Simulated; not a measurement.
Coupled-cluster diagnostics for the cluster Nb2O2⁻.

Geometry of the doublet (r2SCAN-D4/def2-TZVPD):

Cartesian coordinates in Å:
```
Nb -1.615 -0.671 -1.653
Nb -0.009 -0.587 -0.218
O 0.322 1.107 0.679
O 1.303 0.150 1.193
```

In the def2 sets Nb takes a core potential; there is no spin–orbit coupling. Correlated methods freeze 2 core orbitals; core or outer-core shells of Nb are correlated, in sets that lack core-valence functions. In CCSD on the charge -1 doublet the largest single amplitude is 0.30, so its Hartree–Fock determinant may place the open shell otherwise than the density functionals do. The structure holds 1 bond(s) between oxygen atoms. No other spin state of charge -1 was run. The geometry of the doublet was relaxed on an unsound state (⟨S²⟩ 1.79, where a pure state has 0.75). Another isomer (quartet) lies 4.94 eV lower at PBE0-D4/def2-TZVPD; other spin states weren't run for this one.

(1) Estimate the CCSD(T) correlation energy, the shares of MP2 and (T), T1 and the reference's ⟨S²⟩ for: charge -1, doublet, own geometry in def2-SVPD; and the rough time on 4 threads of Arm Neoverse V2 on a shared host.

## Answers

(1) 
| state | basis | correlation (eV) | MP2 share (%) | (T) share (%) | T1 | ⟨S²⟩ (pure) | wall time | remarks |
| --- | --- | --- | --- | --- | --- | --- | --- | --- |
| charge -1, doublet, own geometry | def2-SVPD | -28.028 | 92.4 | 5.8 | 0.082 | 3.16 (0.75) | 1.8 min | large T1 (0.082), spin-contaminated (⟨S²⟩ 3.16) |
Customary marks for T1 are 0.02 (closed shells), 0.045 (open shells) and about 0.05 (3d metals). T1 exceeds 0.02 in 1 of 1 rows and 0.045 in 1; the higher it lies, the less the single-reference result can be trusted.
